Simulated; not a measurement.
Gas-phase electronic energies from the program, PBE0-D4/def2-TZVP geometries. CCSD(T)/CBS adds triple-zeta CCSD(T) − MP2 to the extrapolated MP2 energy (def2 sets, frozen cores). Functionals use def2-TZVPP. B3LYP here is the variant with VWN-RPA as its local correlation; programs differ in this. For Ti outer-core shells are correlated without core-valence functions, which leaves a few kJ/mol of doubt a bond. Scalar relativity is left out up to krypton. Each species was taken in one conformer, which may not be the lowest.

Reaction (redistribution): `[OH][Ti]([OH])([OH])[Cl]` + `O[SiH](O)C[SiH](Cl)Cl` → `[OH][Ti]([OH])([Cl])[Cl]` + `O[SiH](O)C[SiH](O)Cl`

```tsv
level	ΔE (kJ/mol)	difference from CCSD(T)/CBS
r2SCAN-D4	-50.4	-2.1
PBE0-D4	-46.3	2.0
ωB97M-V	-45.9	2.4
B2PLYP	-51.5	-3.2
PBE0	-45.4	2.9
B3LYP	-47.4	0.9
HF/def2-TZVPP	-45.4	2.9
SCS-MP2/def2-TZVPP	-49.2	-0.9
CCSD(T)/def2-TZVPP	-49.7	-1.4
CCSD/CBS(def2)	-44.0	4.3
CCSD(T)/CBS	-48.3	0
```

Largest T1 diagnostic among the species: 0.024, so the coupled-cluster value is less sure than usual.

In def2-TZVPP, CCSD(T) changes the Hartree–Fock value by −4.3 kJ/mol (the triples alone add −4.3 kJ/mol) and MP2 changes it by −7.2 kJ/mol.

CCSD(T)/CBS has its own doubt, a few kJ/mol and more with outer-core shells, so smaller differences from it don't rank the levels.

Wall-clock times of runs on species here: CCSD(T)/def2-TZVPP single point (4 runs), 18 s to 4.1 min each. They ran on 2 to 4 threads of AMD EPYC 7R13 or Arm Neoverse V1, plus one NVIDIA H100 GPU for 2 of the runs. Shared hosts and GPUs; development build.
